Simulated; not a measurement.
Program: an electronic-structure code.

The input (input.yaml):

```yaml
crystal:
  periodic: [false, false, false]
  atoms:
    - { symbol: Si, position_ang: [0.017425, -0.011986, 0.005494] }
    - { symbol: H, position_ang: [0.201557, -0.081375, 1.39215] }
    - { symbol: "N", position_ang: [1.661755, 0.285079, -0.64598] }
    - { symbol: H, position_ang: [2.335818, -0.466421, -0.23165] }
    - { symbol: H, position_ang: [1.634075, 0.014875, -1.628936] }
    - { symbol: "N", position_ang: [-1.033281, 1.307328, -0.432975] }
    - { symbol: H, position_ang: [-0.919857, 1.720616, -1.362706] }
    - { symbol: H, position_ang: [-0.877371, 2.058545, 0.220102] }
    - { symbol: "N", position_ang: [-0.60866, -1.602655, -0.568326] }
    - { symbol: H, position_ang: [-1.552223, -1.680446, -0.050641] }
    - { symbol: H, position_ang: [-0.921858, -1.489413, -1.54478] }
magnetization:
  spin_polarized: true
  initial_magnetization: 1
basis:
  gaussian: { orbitals: STO-3G }
hamiltonian:
  xc: pbe0
md:
  timestep: 2.0
  n_steps: 25
  ensemble: nvt_langevin
  temperature: 1000.0
  initial_velocities: maxwell_boltzmann
  seed: 522236
  friction: 0.01
```

Launched with:

```bash
$ dft run input.yaml --threads 1 --pin off --max-ram 2048MiB --backend cpu --events-out ev --progress --plain --runs-dir out
```

Question: Does this input run?

Answer: The input was rejected before any iteration.

```
Error: a molecule whose nuclei and cores have a total charge of 42 cannot have a net charge of 0 together with 1 unpaired electrons
```

Time and hardware: the PBE0/STO-3G dynamics run behind this (11 atoms in its input) lasted 0.02 s of wall time on one thread of Arm Neoverse V2. The host was shared with other jobs. The program was a development build.
